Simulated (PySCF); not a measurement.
A PySCF script (with the pyscf-properties extension) for the NMR shieldings of SMILES F[Si@H]1CCC[Se]C1, C4H9FSeSi, on a GFN2-xTB geometry:

```python
import basis_set_exchange as bse
import numpy as np
from pyscf import gto, dft
from pyscf.prop import nmr

atoms = """
F     2.414608   -1.569247    0.725315
Si    1.436215   -0.672004   -0.205060
C    -0.333169   -1.307525    0.051141
C    -1.399220   -0.376320   -0.524386
C    -1.388446    1.004807    0.112622
Se    0.116782    2.143498   -0.442838
C     1.552065    1.112175    0.421619
H     1.933207   -0.811394   -1.565562
H    -0.521863   -1.442680    1.119486
H    -0.442909   -2.291930   -0.406463
H    -2.389142   -0.814423   -0.359985
H    -1.258462   -0.278742   -1.603502
H    -2.277249    1.568057   -0.179159
H    -1.358702    0.938743    1.202844
H     2.484208    1.599226    0.141884
H     1.424476    1.206704    1.500634
"""
names = dict.fromkeys(["F", "Si", "C", "Se", "H"], "pcSseg-1")
basis = {el: gto.basis.parse(bse.get_basis(n, elements=[el], fmt="nwchem")) for el, n in names.items()}
mol = gto.M(atom=atoms, basis=basis, charge=0, verbose=0)
mf = dft.RKS(mol, xc="PBE0")
mf.grids.level = 2
mf.grids.alignment = dft.numint.BLKSIZE   # the property module wants whole blocks of grid points
mf.conv_tol = 1e-9
mf.kernel()

calc = nmr.RKS(mf)   # GIAO
C = mf.mo_coeff
Co = C[:, mf.mo_occ > 0]
resp = mf.gen_response(singlet=True, hermi=2)
def vind(x):   # induced exchange potential for any number of trial vectors
    d = np.einsum("pi,xij,qj->xpq", C, 2 * x.reshape(-1, C.shape[1], Co.shape[1]), Co, optimize=True)
    return np.einsum("xpq,pi,qj->xij", resp(d - d.transpose(0, 2, 1)), C, Co, optimize=True).ravel()
mo1, _ = nmr.rhf.solve_mo1(calc, with_cphf=vind)
sigma = calc.kernel(mo1)
for i, s in enumerate(sigma):   # ppm
    print("%2d %-2s %9.2f" % (i, mol.atom_pure_symbol(i), np.trace(s) / 3))
```

Q: What does it print?

A: 
```
 0 F     356.83
 1 Si    351.44
 2 C     168.78
 3 C     152.25
 4 C     151.06
 5 Se   1655.61
 6 C     172.68
 7 H      26.62
 8 H      30.88
 9 H      30.43
10 H      29.24
11 H      29.81
12 H      29.47
13 H      29.33
14 H      30.22
15 H      29.38
```

These numbers come from an equivalent density-fitted implementation of the same equations, which agrees with the script to about 0.01 ppm for H and up to a few tenths of a ppm for heavy atoms, so last digits may differ.

Relativistic effects, spin–orbit coupling among them, are left out; they matter for Se and for the light atoms bonded to it.

Size and cost of the density-fitted run: 195 basis functions, 64 s wall time on 1 thread of an Arm Neoverse N1, shared host; peak memory 1 GiB.
